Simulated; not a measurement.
Reactions of CH5AsOTe, SMILES `C[Te][AsH]O`.

Calculated with an electronic-structure code (gas phase, PBE0-D4/def2-TZVP geometries, no zero-point term in ΔE). CBS: MP2 limit from def2 TZ/QZ plus the TZ coupled-cluster correction, frozen cores. This one scheme is used for every species. DFT in def2-TZVPP. B3LYP here is the variant with VWN-RPA as its local correlation; programs differ in this. def2 core potentials past Kr. For As, Te outer-core shells are correlated without core-valence functions, which leaves a few kJ/mol of doubt a bond. Scalar relativity is left out up to krypton. Each species was taken in one conformer, which may not be the lowest.

| reaction | CCSD(T)/CBS(def2) (kcal/mol) |
| --- | --- |
| `C[Te][AsH]O` + `CNC(C)=S` → `CN[AsH]O` + `C[Te]C(C)=S` | 19.8 |
| `C[Te][AsH]O` + `NBF` → `N[AsH]O` + `C[Te]BF` | ? |
| `C[Te][AsH]O` + `C=C(N)O` → `C=C(N)[Te]C` + `O[AsH]O` | 9.1 |
| `C[Te][AsH]O` + `CC=N` → `C[Te]C(C)=N` + `O[AsH2]` | 19.9 |
| `C[Te][AsH]O` + `O[SiH2][SiH3]` → `C[Te][SiH2]O` + `O[AsH][SiH3]` | ? |
| `C[Te][AsH]O` + `CC=S` → `C[Te]C(C)=S` + `O[AsH2]` | 15.1 |
| `C[Te][AsH]O` + `O[SiH2][SiH3]` → `C[Te][SiH2][SiH3]` + `O[AsH]O` | 16.4 |
| `C[Te][AsH]O` + `N[SiH2]F` → `C[Te][SiH](N)F` + `O[AsH2]` | 4.2 |
| `C[Te][AsH]O` + `CC(O)=S` → `C[Te]C(C)=S` + `O[AsH]O` | 12.0 |
| `C[Te][AsH]O` + `[SiH3][SiH3]` → `C[Te][SiH2][SiH3]` + `O[AsH2]` | ? |

(1) Fill in the missing values. (Best estimate.)

Largest T1 diagnostic: 0.017, for `CC(O)=S`.

Results:

(1) The calculation gave: `C[Te][AsH]O` + `NBF` → `N[AsH]O` + `C[Te]BF`: +34.6 kcal/mol; `C[Te][AsH]O` + `O[SiH2][SiH3]` → `C[Te][SiH2]O` + `O[AsH][SiH3]`: -4.5 kcal/mol; `C[Te][AsH]O` + `[SiH3][SiH3]` → `C[Te][SiH2][SiH3]` + `O[AsH2]`: +1.4 kcal/mol.

Wall times of runs on species here (5 to 12 atoms): PBE0-D4/def2-TZVPP single point (22 runs), 0.45 to 19 s each; PBE0-D4/def2-TZVP vibrational analysis (15 runs), 11 s to 3.7 min each. They ran on 2 to 4 threads of various AMD EPYC and Arm Neoverse processors (where recorded). Some hosts were shared with other jobs. The program was a development build.
